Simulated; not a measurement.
Consider the cleavage of the Si–Ga bond: `C[SiH2][GaH][Br]` + `[SiH3]S` → `C[SiH2]S[SiH3]` + `[GaH2][Br]`.

Gas-phase electronic energies from the program, PBE0-D4/def2-TZVP geometries. CCSD(T)/CBS is the MP2 limit (def2-TZVPP, def2-QZVPP) plus CCSD(T) − MP2 in def2-TZVPP, frozen cores. Functionals use def2-TZVPP. HSE06 is defined as in plane-wave codes. For Br, Ga outer-core shells are correlated without core-valence functions, which leaves a few kJ/mol of doubt a bond. Scalar relativity is left out up to krypton. Each species was taken in one conformer, which may not be the lowest.

```
             level  ΔE (kcal/mol)  difference from CCSD(T)/CBS
            PBE-D4           -8.6                          1.9
         r2SCAN-D4          -10.7                         -0.2
        r2SCANh-D4          -10.9                         -0.4
          HSE06-D4           -9.7                          0.8
      CAM-B3LYP-D4          -10.4                          0.1
           ωB97M-V          -11.4                         -0.9
      MP2/def2-SVP          -11.3                         -0.8
CCSD(T)/def2-TZVPP          -10.2                          0.3
      HF/CBS(def2)          -12.8                         -2.3
     MP2/CBS(def2)          -12.7                         -2.2
       CCSD(T)/CBS          -10.5                            0
```

Largest T1 diagnostic among the species: 0.011.

Leaving LDA and LC-ωPBE aside and taking each functional with its dispersion term where it has one, the values, not all of them listed here, spread over 3.5 kcal/mol, from B97M-V to PBE-D4. LDA lies −0.8 kcal/mol from PBE without D4. From PBE to PBE0 (25 % exact exchange), in def2-TZVPP and without D4, ΔE moves by −1.3 kcal/mol. At CCSD(T), def2-SVP lies +1.1 kcal/mol from the extrapolated value and def2-TZVPP +0.3 kcal/mol.

CCSD(T)/CBS has its own doubt, a few kJ/mol and more with outer-core shells, so smaller differences from it don't rank the levels.

Wall-clock times of runs on species here (4 to 12 atoms): PBE-D4/def2-TZVPP single point (4 runs), 1 to 2.5 s each on 2 to 4 threads; CAM-B3LYP-D4/def2-TZVPP single point (4 runs), 1.4 to 4.6 s each on 2 to 4 threads; r2SCAN-D4/def2-TZVPP single point (4 runs), 1.6 to 4.4 s each on 2 to 4 threads; LC-wPBE/def2-TZVPP single point, 3.2 s on 4 threads; MP2/def2-QZVPP single point (4 runs), 5.5 to 24 s each on 2 to 4 threads; PBE0-D4/def2-TZVP vibrational analysis (4 runs), 28 s to 3.1 min each on 2 to 4 threads. They ran on AMD EPYC 7B13 or AMD EPYC 9R45 (where recorded). Some hosts were shared, and the program was a development build.
